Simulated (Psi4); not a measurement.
The Psi4 input:
```
memory 2 GB

molecule mol {
-1 1
O    -1.060176   -0.420351   -0.000397
C     0.001939    0.637301   -0.021554
O     1.135496    0.102772    0.012191
H    -0.614189   -1.283170    0.034974
}

set {
  basis cc-pvtz
  reference rhf
  freeze_core true
  mp2_type conv
  scf_type pk
  puream true
  d_convergence 1e-8
}

energy('mp2')
print_variables()
```

**Question.** What does this run give for the total energy, number of basis functions, nuclear repulsion energy, MP2 correlation energy?

**Answer.** 
```
Property                          Value
-------------------------  ------------
total energy               -188.8364 Eh
number of basis functions           104
nuclear repulsion energy     60.0348 Eh
MP2 correlation energy       -0.6386 Eh
```

A gas-phase anion may not be bound at this level; its values then depend on the basis.

**Question.** Roughly what does it cost on one core?

**Answer.** about 12 core-seconds (a rough figure).
